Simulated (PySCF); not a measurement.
Os(Cp)2 (C10H10Os), SMILES [Os+2].c1cc[cH-]c1.c1cc[cH-]c1 (of its parts, which are bonded in the computed structure), neutral, multiplicity 1. Atoms are numbered in the order given.

```xyz
21

Os     0.0000     0.0000     0.0000
C      0.3796     1.1684     1.8278
C      1.2285     0.0000     1.8278
C      0.3796    -1.1684     1.8278
C     -0.9939    -0.7221     1.8278
C     -0.9939     0.7221     1.8278
H      0.7184     2.2109     1.8468
H      2.3247     0.0000     1.8468
H      0.7184    -2.2109     1.8468
H     -1.8807    -1.3664     1.8468
H     -1.8807     1.3664     1.8468
C      0.3796    -1.1684    -1.8278
C      1.2285     0.0000    -1.8278
C      0.3796     1.1684    -1.8278
C     -0.9939     0.7221    -1.8278
C     -0.9939    -0.7221    -1.8278
H      0.7184    -2.2109    -1.8468
H      2.3247     0.0000    -1.8468
H      0.7184     2.2109    -1.8468
H     -1.8807     1.3664    -1.8468
H     -1.8807    -1.3664    -1.8468
```
Charge 0, spin multiplicity 1.

Geometry: PBE-D3(BJ)/def2-SVP. The multiplicity is an assumed one; other spin states were not compared. The isomer is the one that the SMILES or the coordinates give; other isomers of the formula were not compared. The def2 effective core potentials stand for the cores of Os; spin–orbit coupling is left out.

Calculation: PySCF with PBE/def2-SVP.

ESP charges are fitted to the potential on shells at 1.4 to 2.0 van der Waals radii. Atomic charges (e):

| atom | Löwdin | ESP fit |
|---|---|---|
| Os1 | … | -0.36 |
| C2 | … | -0.14 |
| C3 | … | -0.09 |
| C4 | … | -0.14 |
| C5 | … | -0.09 |
| C6 | … | -0.09 |
| H7 | … | 0.15 |
| H8 | … | 0.14 |
| H9 | … | 0.15 |
| H10 | … | 0.14 |
| H11 | … | 0.14 |
| C12 | … | -0.14 |
| C13 | … | -0.09 |
| C14 | … | -0.14 |
| C15 | … | -0.09 |
| C16 | … | -0.09 |
| H17 | … | 0.15 |
| H18 | … | 0.14 |
| H19 | … | 0.15 |
| H20 | … | 0.14 |
| H21 | … | 0.14 |

Complete the blanks. (An estimate is asked for; the answer gives what the named calculation found.)


- Os1, Löwdin: -0.49
- C2, Löwdin: 0.00
- C3, Löwdin: 0.00
- C4, Löwdin: 0.00
- C5, Löwdin: 0.00
- C6, Löwdin: 0.00
- H7, Löwdin: 0.05
- H8, Löwdin: 0.05
- H9, Löwdin: 0.05
- H10, Löwdin: 0.05
- H11, Löwdin: 0.05
- C12, Löwdin: 0.00
- C13, Löwdin: 0.00
- C14, Löwdin: 0.00
- C15, Löwdin: 0.00
- C16, Löwdin: 0.00
- H17, Löwdin: 0.05
- H18, Löwdin: 0.05
- H19, Löwdin: 0.05
- H20, Löwdin: 0.05
- H21, Löwdin: 0.05
